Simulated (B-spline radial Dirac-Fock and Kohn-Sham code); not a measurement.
**Electron momentum distribution of Pu¹⁷⁺: Compton profiles**

System: plutonium as Pu¹⁷⁺, configuration [Xe] 4f14 5d9.

These are calculated numbers from a radial finite-basis atomic code; the model is the impulse approximation on relativistic Hartree-Fock (Dirac-Fock) wave functions, averaged over the configuration. pz is in atomic units of momentum; subshell profiles are per electron, for a selection of subshells; open shells are spread over both j values by their weights.

| pz | J total | J 2p1/2 | J 2p3/2 | J 4f5/2 | J 5d5/2 |
| --- | --- | --- | --- | --- | --- |
| 0 | 5.095 | 0.0124 | 0.0149 | 0.0450 | 0.128 |
| 0.3 | 5.083 | 0.0124 | 0.0149 | 0.0450 | 0.128 |
| 0.44 | 5.068 | 0.0124 | 0.0149 | 0.0450 | 0.128 |
| 0.64 | 5.038 | 0.0124 | 0.0149 | 0.0450 | 0.128 |
| 0.92 | 4.974 | 0.0124 | 0.0149 | 0.0450 | 0.128 |
| 1.3 | 4.843 | 0.0124 | 0.0149 | 0.0450 | 0.127 |
| 1.9 | 4.514 | 0.0124 | 0.0149 | 0.0450 | 0.121 |
| 2.8 | 3.798 | 0.0124 | 0.0149 | 0.0449 | 0.0926 |
| 4 | 2.868 | 0.0124 | 0.0148 | 0.0445 | 0.0413 |
| 5.8 | 2.115 | 0.0123 | 0.0148 | 0.0414 | 0.00859 |
| 8.5 | 1.425 | 0.0123 | 0.0147 | 0.0306 | 0.00627 |
| 12 | 0.8222 | 0.0121 | 0.0142 | 0.0156 | 0.00214 |
| 18 | 0.3930 | 0.0112 | 0.0127 | 0.00361 | 0.000482 |
| 26 | 0.1809 | 0.00912 | 0.00935 | 0.000485 | 0.000353 |
| 37 | 0.07672 | 0.00587 | 0.00504 | 3.98e-05 | 9.57e-05 |
| 54 | 0.02764 | 0.00247 | 0.00160 | 1.66e-06 | 1.04e-05 |
| 78 | 0.009988 | 0.000713 | 0.000318 | < 1e-6 | < 1e-6 |
| 110 | 0.003750 | 0.000172 | 5.01e-05 | < 1e-6 | < 1e-6 |

J(0) = 5.095. The 5d5/2 subshell gives the largest part, 14 %.

Mean momentum ⟨p⟩ by subshell (a.u.): 1s1/2 116, 2s1/2 41.2, 2p1/2 53.4, 2p3/2 42.4, 3s1/2 20.4, 3p1/2 24.2, 3p3/2 20.9, 3d3/2 25.1, 3d5/2 24.2, 4s1/2 10.9, 4p1/2 12.3, 4p3/2 11.0, 4d3/2 12.3, 4d5/2 11.9, 4f5/2 13.1, 4f7/2 12.9, 5s1/2 5.62, 5p1/2 6.09, 5p3/2 5.54, 5d3/2 5.84, 5d5/2 5.68.
